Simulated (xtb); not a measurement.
CHO, charge -1, singlet, at a fixed geometry that is not relaxed for the anion (formaldehyde's with one H taken away).

The xtb input:
```
$ xtb mol.xyz --gfn 2 --chrg -1 --etemp 3000 --json

# file mol.xyz
3

O      0.00000000     0.31146300     1.00926000
C      0.00000000     0.31146300    -0.21085500
H      0.00000000    -0.62292700    -0.79840500
```

What does this run give for the partial charges in atom order, total energy (a free energy at this electronic temperature), HOMO-LUMO gap?


```yaml
partial_charges_in_atom_order: O1 -0.62, C2 -0.15, H3 -0.23
total energy (a free energy at this electronic temperature): -6.7582 Eh
HOMO-LUMO gap: 1.80 eV
```
